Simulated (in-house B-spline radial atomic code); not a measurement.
**Ionising Cm2+ with different functionals**

Computed with an all-electron radial atomic-structure program (B-spline basis): four-component Dirac-Coulomb Hamiltonian, Fermi nucleus of rms radius 5.81532 fm, spin-restricted, spherical fractional occupations for the functionals. The ionisation energy is the difference of two self-consistent energies, [Rn] 5f8 → [Rn] 5f7, without Breit or QED terms; ε is the level of the shell that loses the electron (mean over j). The electron is taken from both j subshells in proportion to 2j + 1, so the result is a j average, not the step between ground levels.

Hybrids are left out here: with spherical fractional occupations of an open shell their exact exchange keeps a self-interaction that integer-occupation calculations don't have.

| method | rung | ΔSCF (eV) | -ε(5f) (eV) |
| --- | --- | --- | --- |
| LDA VWN5 | LDA | 23.67 | 16.95 |
| relativistic LDA | LDA | 23.81 | 17.07 |
| LDA PW92 | LDA | 23.67 | 16.94 |
| LDA exchange-only | LDA | 22.07 | 15.43 |
| PBE | GGA | 23.41 | 16.69 |
| PBEsol | GGA | 23.44 | 16.71 |
| BLYP | GGA | 23.23 | 16.54 |
| RPBE | GGA | 23.36 | 16.63 |
| PW91 | GGA | ? | ? |
| BP86 | GGA | 23.50 | 16.77 |
| AM05 | GGA | 23.44 | 16.70 |
| OLYP | GGA | ? | ? |

(1) What does OLYP give?

(2) What does PW91 give?

(3) How do they compare with the NIST value?

Answers

(1) ΔSCF 23.60 eV, and -ε(5f) = 16.82 eV.

(2) ΔSCF 23.49 eV, and -ε(5f) = 16.76 eV.

(3) NIST lists 20.1 eV ± 0.4 (semi-empirical, ground level to ground level). Errors run from +1.97 to +3.71 eV. The correlated functionals all miss on the same side by more than they spread, so the cause is common to them (Breit-QED terms, spin polarisation, the choice among j levels, multiplet and fine-structure energies, or a listed next ion that isn't the cheapest removal here) and closeness doesn't rank the functionals.

Time and hardware: 12 timed runs behind this took 3.3 to 3.9 s of wall time each (median 3.4 s), on one thread (processor not recorded).
